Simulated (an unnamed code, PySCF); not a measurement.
Species: CH₂N, charge 0, multiplicity 2. SMILES: C=[N]
Coordinates optimised at B3LYP-D3(BJ)/def2-TZVP (unnamed code):
```xyz
4

N      0.6782     0.2132     0.1933
C     -0.4611    -0.1449    -0.1314
H     -0.6437    -1.1146    -0.6137
H     -1.3376     0.4917     0.0492
```
Charge 0, spin multiplicity 2.

Wanted: vertical ionisation energy (to the singlet state of charge +1; each state is the SCF solution reached for its spin; the UHF <S^2> is 0.93 for the doublet (pure: 0.75); for the singlet the Hartree-Fock reference is unstable and T1 is 0.039), in eV. Correlated levels leave the core frozen unless marked. UHF or UKS for open shells. No spin-orbit coupling. No relativistic terms. Basis-set limits of correlation are two-point, X^-3; Hartree-Fock from the larger set.

```tsv
level	program	vertical ionisation energy (eV)	minus last row
HF/aug-cc-pVTZ	unnamed code	10.32	-0.26
HF/def2-QZVPPD	unnamed code	10.33	-0.25
wB97M-V/def2-TZVPD	unnamed code	10.48	-0.10
RI-MP2/aug-cc-pVTZ	unnamed code	10.52	-0.06
RI-MP2/aug-cc-pVQZ	unnamed code	10.55	-0.03
RI-MP2/CBS(aug-cc-pVTZ,aug-cc-pVQZ)	unnamed code	10.56	-0.02
SCS-MP2/aug-cc-pVTZ	unnamed code	10.37	-0.21
CCSD/CBS(def2-TZVPPD,def2-QZVPPD)	unnamed code	10.61	0.03
CCSD(T)/def2-SVPD	unnamed code	10.45	-0.13
CCSD(T)/CBS(def2-TZVPPD,def2-QZVPPD)	unnamed code	10.58	0.00
```

For comparison, minus the highest occupied orbital energy (PySCF): 7.85 eV at PW6B95/def2-TZVPD, 12.32 eV at HF/def2-TZVPD, 9.09 eV at M06-2X/def2-TZVPD.
